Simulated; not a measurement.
Computed with an electronic-structure code on PBE0-D4/def2-TZVP structures; ΔE is electronic, products minus reactants. CCSD(T)/CBS adds triple-zeta CCSD(T) − MP2 to the extrapolated MP2 energy (def2 sets, frozen cores). This one scheme is used for every species. DFT in def2-TZVPP. HSE06 is defined as in plane-wave codes. For Ge outer-core shells are correlated without core-valence functions, which leaves a few kJ/mol of doubt a bond. Scalar relativity is left out up to krypton. One conformer a species, not always the lowest.

Consider the formal hydrolysis of a C–O bond: `CC(C)(C)[O][Ge][Cl]` + H₂O → tert-butanol + `[OH][Ge][Cl]`.

`CC(C)(C)[O][Ge][Cl]`:

Z-matrix (Å, degrees):
```
C
C 1 1.521
H 1 1.091 2 111.0
H 1 1.092 2 110.2 3 -120.7
H 1 1.092 2 110.2 3 120.0
C 2 1.521 1 111.3 3 -57.1
C 2 1.520 1 110.5 3 179.6
O 2 1.435 1 109.4 3 63.8
H 6 1.092 2 110.2 1 177.7
H 6 1.091 2 111.0 1 57.1
H 6 1.092 2 110.2 1 -63.0
H 7 1.092 2 110.3 1 -58.3
H 7 1.092 2 110.3 1 -178.1
H 7 1.092 2 110.6 1 61.8
Ge 8 1.754 2 141.3 1 -61.0
Cl 15 2.229 8 104.6 2 -0.0
```

H₂O:

Z-matrix (Å, degrees):
```
O
H 1 0.960
H 1 0.960 2 105.1
```

`CC(C)(C)O`:

Z-matrix (Å, degrees):
```
C
C 1 1.523
H 1 1.093 2 111.3
H 1 1.092 2 110.2 3 120.5
H 1 1.095 2 110.7 3 -119.7
C 2 1.517 1 110.8 3 -61.9
C 2 1.523 1 110.7 3 61.4
O 2 1.426 1 109.7 3 -177.5
H 6 1.092 2 110.2 1 -178.1
H 6 1.092 2 110.2 1 -58.7
H 6 1.092 2 110.8 1 61.6
H 7 1.093 2 111.3 1 -61.3
H 7 1.092 2 110.2 1 178.2
H 7 1.095 2 110.7 1 58.4
H 8 0.961 2 108.1 1 -60.8
```

`[OH][Ge][Cl]`:

Cartesian coordinates in Å:
```
O 0.949 -0.235 -0.617
Ge 0.411 0.938 0.597
Cl -1.649 0.187 0.888
H 0.289 -0.890 -0.869
```

```json
{"level": "PBE-D4", "ΔE (kJ/mol)": "-1.1", "difference from CCSD(T)/CBS": "-4.0"}
{"level": "revPBE-D4", "ΔE (kJ/mol)": "2.2", "difference from CCSD(T)/CBS": "-0.7"}
{"level": "HSE06-D4", "ΔE (kJ/mol)": "-2.7", "difference from CCSD(T)/CBS": "-5.6"}
{"level": "r2SCAN0", "ΔE (kJ/mol)": "-9.0", "difference from CCSD(T)/CBS": "-11.9"}
{"level": "CAM-B3LYP", "ΔE (kJ/mol)": "-12.3", "difference from CCSD(T)/CBS": "-15.2"}
{"level": "HF/def2-TZVPP", "ΔE (kJ/mol)": "-17.8", "difference from CCSD(T)/CBS": "-20.7"}
{"level": "MP2/def2-TZVPP", "ΔE (kJ/mol)": "4.6", "difference from CCSD(T)/CBS": "1.7"}
{"level": "SCS-MP2/def2-QZVPP", "ΔE (kJ/mol)": "0.7", "difference from CCSD(T)/CBS": "-2.2"}
{"level": "HF/CBS(def2)", "ΔE (kJ/mol)": "-17.6", "difference from CCSD(T)/CBS": "-20.5"}
{"level": "MP2/CBS(def2)", "ΔE (kJ/mol)": "6.6", "difference from CCSD(T)/CBS": "3.7"}
{"level": "CCSD(T)/CBS", "ΔE (kJ/mol)": "2.9", "difference from CCSD(T)/CBS": "0"}
```

Largest T1 diagnostic among the species: 0.014.

In def2-TZVPP, CCSD(T) changes the Hartree–Fock value by +18.8 kJ/mol (the triples alone add +4.1 kJ/mol) and MP2 changes it by +22.4 kJ/mol. Leaving LDA and LC-ωPBE aside and taking each functional with its dispersion term where it has one, the values, not all of them listed here, spread over 11.7 kJ/mol, from B2PLYP to BLYP-D4. LDA lies +8.0 kJ/mol from PBE without D4. The D4 term adds +16.3 kJ/mol with B3LYP and +9.7 kJ/mol with PBE0; it sums over pairs of atoms, weighted by their polarisabilities, and B3LYP, whose exchange is more repulsive, gets the larger term.

B3LYP here is the variant with VWN-RPA as its local correlation; programs differ in this.

CCSD(T)/CBS has its own doubt, a few kJ/mol and more with outer-core shells, so smaller differences from it don't rank the levels.

Wall times of runs on species here (3 to 16 atoms): PBE-D4/def2-TZVPP single point (4 runs), 0.25 to 4.4 s each on 2 to 4 threads, plus one NVIDIA H100 GPU for one of the runs; BLYP-D4/def2-TZVPP single point (4 runs), 0.2 to 7 s each on 2 to 4 threads, plus one NVIDIA H100 GPU for one of the runs; PBE0-D4/def2-TZVPP single point (4 runs), 0.2 to 6.5 s each on 2 to 4 threads, plus one NVIDIA H100 GPU for one of the runs; CCSD(T)/def2-QZVPP single point (2 runs), 1.4 to 10 s each on 2 threads, plus one NVIDIA H100 GPU for one of the runs; CCSD(T)/def2-TZVPP single point (4 runs), 0.3 s to 17 min each on 2 to 4 threads, plus one NVIDIA H100 GPU for one of the runs; PBE0-D4/def2-TZVP vibrational analysis (3 runs), 0.8 s to 2.3 min each on 2 to 4 threads, plus one NVIDIA H100 GPU for one of the runs. They ran on AMD EPYC 7R13 or Arm Neoverse V1 (where recorded). Some hosts and some GPUs were shared, and the program was a development build.
